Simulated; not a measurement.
# Nudged elastic band run: Si$_{16}$F, charge -1

The input (input.yaml):

```yaml
crystal:
  lattice:
    - [0.0, 5.43, 5.43]
    - [5.43, 0.0, 5.43]
    - [5.43, 5.43, 0.0]
  atoms:
    - { symbol: Si, position: [0.00081364, 0.00095366, 0.00089] }
    - { symbol: Si, position: [0.12597513, 0.12532321, 0.1256134] }
    - { symbol: Si, position: [-0.0003733, -0.00022901, 0.50022623] }
    - { symbol: Si, position: [0.12529163, 0.12557373, 0.62463006] }
    - { symbol: Si, position: [-0.00023952, 0.49989019, -0.00016079] }
    - { symbol: Si, position: [0.12526504, 0.6247077, 0.12541977] }
    - { symbol: Si, position: [0.00275582, 0.49871994, 0.4985823] }
    - { symbol: Si, position: [0.1254902, 0.62378719, 0.62381022] }
    - { symbol: Si, position: [0.5006464, -0.00039507, -0.00046059] }
    - { symbol: Si, position: [0.6245365, 0.12560676, 0.12547941] }
    - { symbol: Si, position: [0.49840402, 0.0030972, 0.49857131] }
    - { symbol: Si, position: [0.62361544, 0.12583125, 0.62358506] }
    - { symbol: Si, position: [0.49840925, 0.49871417, 0.00294221] }
    - { symbol: Si, position: [0.62371609, 0.62366264, 0.12567783] }
    - { symbol: Si, position: [0.49833598, 0.49864015, 0.49850307] }
    - { symbol: Si, position: [0.62448646, 0.62479421, 0.62465463] }
    - { symbol: F, position: [0.87313834, 0.87430929, 0.8737824] }
total_charge: -1
basis:
  ecutwfc: 420.0
kpoints:
  mp_grid: { grid: [2, 2, 2] }
hamiltonian:
  xc: pbesol
  pseudopotentials: { kind: paw, paw: { folder: soft_1 } }
scf:
  occupations: { method: fermi_dirac, width: 0.05 }
  lower_state_search: "off"
neb:
  images: 7
  f_tol: 0.03
  initial_path: idpp
  max_iterations: 18
  optimiser: fire
  final_atoms:
    - { symbol: Si, position: [-0.0006197, -1.065e-05, 0.00078193] }
    - { symbol: Si, position: [0.12550271, 0.12609002, 0.1268816] }
    - { symbol: Si, position: [0.00049411, 0.00043192, 0.49996903] }
    - { symbol: Si, position: [0.12546372, 0.12605482, 0.6225644] }
    - { symbol: Si, position: [0.00109018, 0.49908138, 0.00087467] }
    - { symbol: Si, position: [0.12549553, 0.62168294, 0.12687526] }
    - { symbol: Si, position: [0.00039643, 0.4992572, 0.49999329] }
    - { symbol: Si, position: [0.12685044, 0.6242835, 0.62464769] }
    - { symbol: Si, position: [0.49843629, 0.00142703, 0.00127943] }
    - { symbol: Si, position: [0.62100065, 0.12611494, 0.12690621] }
    - { symbol: Si, position: [0.49860798, 0.00073885, 0.49989587] }
    - { symbol: Si, position: [0.62451606, 0.12557597, 0.62517138] }
    - { symbol: Si, position: [0.49845974, 0.49900852, 0.00118245] }
    - { symbol: Si, position: [0.6253005, 0.62558616, 0.12359307] }
    - { symbol: Si, position: [0.50119375, 0.50007963, 0.49837415] }
    - { symbol: Si, position: [0.62439006, 0.6246761, 0.62504423] }
    - { symbol: F, position: [0.74765636, 0.74991742, 0.75304404] }
  order_check: false
```

Command:

```bash
$ dft run input.yaml --threads 1 --pin off --max-ram 3072MiB --backend cpu --events-out ev --progress --plain --runs-dir out
```

Output, in part (warnings, iteration lines):

```
NEB end point (image 0): max|allowed force component| = 2.238e-2 eV/Å (the criterion of neb.relax_end_points is 1.000e-2)
NEB iter   1: max|band force component| = 9.366e-1 eV/Å  barrier→ = 0.8912 eV  barrier← = 0.8914 eV  Δτ_max = 0.0136 Å  (100 SCF iters)
NEB iter   2: max|band force component| = 7.149e-1 eV/Å  barrier→ = 0.8406 eV  barrier← = 0.8407 eV  Δτ_max = 0.0238 Å  (42 SCF iters)
NEB iter   3: max|band force component| = 3.517e-1 eV/Å  barrier→ = 0.7773 eV  barrier← = 0.7775 eV  CI = image 4  Δτ_max = 0.0278 Å  (46 SCF iters)
NEB iter   4: max|band force component| = 3.224e-1 eV/Å  barrier→ = 0.7477 eV  barrier← = 0.7479 eV  CI = image 4  Δτ_max = 0.0015 Å  (47 SCF iters)
NEB iter   5: max|band force component| = 3.179e-1 eV/Å  barrier→ = 0.7463 eV  barrier← = 0.7464 eV  CI = image 4  Δτ_max = 0.0030 Å  (31 SCF iters)
NEB iter   6: max|band force component| = 3.092e-1 eV/Å  barrier→ = 0.7437 eV  barrier← = 0.7438 eV  CI = image 4  Δτ_max = 0.0045 Å  (33 SCF iters)
NEB iter   7: max|band force component| = 2.966e-1 eV/Å  barrier→ = 0.7403 eV  barrier← = 0.7405 eV  CI = image 4  Δτ_max = 0.0060 Å  (35 SCF iters)
NEB iter   8: max|band force component| = 2.801e-1 eV/Å  barrier→ = 0.7367 eV  barrier← = 0.7369 eV  CI = image 4  Δτ_max = 0.0075 Å  (38 SCF iters)
NEB iter   9: max|band force component| = 2.605e-1 eV/Å  barrier→ = 0.7333 eV  barrier← = 0.7335 eV  CI = image 4  Δτ_max = 0.0089 Å  (40 SCF iters)
NEB iter  10: max|band force component| = 2.381e-1 eV/Å  barrier→ = 0.7302 eV  barrier← = 0.7303 eV  CI = image 4  Δτ_max = 0.0112 Å  (40 SCF iters)
NEB iter  11: max|band force component| = 2.103e-1 eV/Å  barrier→ = 0.7270 eV  barrier← = 0.7271 eV  CI = image 4  Δτ_max = 0.0137 Å  (40 SCF iters)
NEB iter  12: max|band force component| = 1.774e-1 eV/Å  barrier→ = 0.7235 eV  barrier← = 0.7237 eV  CI = image 4  Δτ_max = 0.0161 Å  (41 SCF iters)
NEB iter  13: max|band force component| = 1.392e-1 eV/Å  barrier→ = 0.7197 eV  barrier← = 0.7199 eV  CI = image 4  Δτ_max = 0.0185 Å  (41 SCF iters)
NEB iter  14: max|band force component| = 9.522e-2 eV/Å  barrier→ = 0.7160 eV  barrier← = 0.7161 eV  CI = image 4  Δτ_max = 0.0207 Å  (42 SCF iters)
NEB iter  15: max|band force component| = 6.524e-2 eV/Å  barrier→ = 0.7135 eV  barrier← = 0.7136 eV  CI = image 4  Δτ_max = 0.0222 Å  (42 SCF iters)
NEB iter  16: max|band force component| = 1.044e-1 eV/Å  barrier→ = 0.7132 eV  barrier← = 0.7134 eV  CI = image 4  Δτ_max = 0.0003 Å  (44 SCF iters)
NEB iter  17: max|band force component| = 9.956e-2 eV/Å  barrier→ = 0.7132 eV  barrier← = 0.7133 eV  CI = image 4  Δτ_max = 0.0006 Å  (21 SCF iters)
NEB iter  18: max|band force component| = 9.015e-2 eV/Å  barrier→ = 0.7130 eV  barrier← = 0.7132 eV  CI = image 4  Δτ_max = 0.0008 Å  (26 SCF iters)
Error: NEB band did not converge after 18 iterations: max|band force component| = 9.02e-2 eV/Å (threshold 3.0e-2); raise `neb.max_iterations` in a new run, which can start from the last band evaluated (`neb.initial_path`, with `crystal.atoms` and `neb.final_atoms` set to its first and last images), …
```

The run ended unconverged. The band didn't meet its force threshold, so its energies are provisional: the largest band force was still 0.09 eV/Å, and over the last iterations the top stayed at 0.71 eV. Limits of this set-up: coarse k mesh, PAW files made for another functional, charged cell in a uniform background, uncorrected.

Final band:

```
image  path coordinate (Å)  energy (eV)
    0                 0.00         0.00
    1                 0.29         0.09
    2                 0.58         0.33
    3                 0.87         0.60
    4                 1.15         0.71
    5                 1.44         0.59
    6                 1.73         0.32
    7                 2.02         0.08
    8                 2.31         0.00
```

The run took 13 min on 1 thread of Arm Neoverse V2, with other jobs on the host, peak memory 0.89 GiB.
